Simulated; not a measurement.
Correlation energies from several functionals, in hartree. Species: H 1s1; Lr2+ [Rn] 5f14 7s1; Pb20+ [Kr] 4d10 4f14 5s2; Mn18+ [He] 2s2 2p3; Bh [Rn] 5f14 6d5 7s2. Method: non-relativistic Kohn-Sham, LDA (Slater exchange, Perdew-Wang correlation), spin-polarised, spherical densities, point nucleus; computed with a radial shooting solver on a logarithmic mesh with Libxc functionals. Every spin shell is full or empty, so the densities are truly spherical. Functionals are evaluated on that one density, not self-consistently.

| functional | H | Lr2+ | Pb20+ | Mn18+ | Bh |
|---|---|---|---|---|---|
| PW92 | -0.021698 | -11.006 | -7.1894 | -0.70146 | -11.543 |
| PZ | -0.021838 | -11.020 | -7.2030 | -0.68895 | -11.554 |
| Wigner | 0 | -5.4798 | -3.4246 | -0.29597 | -5.7136 |
| Chachiyo | -0.021735 | -10.897 | -7.1276 | -0.68091 | -11.425 |
| PBE | -0.0057148 | -6.6297 | -4.0400 | -0.22139 | -6.9781 |
| P86 | -0.0026280 | -7.4152 | -4.6078 | -0.33623 | -7.8090 |
| PW91 | -0.0063152 | -7.0911 | -4.3825 | -0.27217 | -7.4595 |
| AM05 | -0.018959 | -10.431 | -6.7794 | -0.62907 | -10.947 |
| TPSS | 0 | -6.6245 | -4.0408 | -0.22718 | -6.9718 |
| SCAN | 0 | -6.7003 | -4.0609 | -0.22924 | -7.0533 |
| B95 | 0 | -8.3101 | -5.2262 | -0.32899 | -8.7285 |

Timing: 5 timed runs behind this took 0.05 to 0.3 s of wall time each (median 0.19 s), on one thread (processor not recorded).
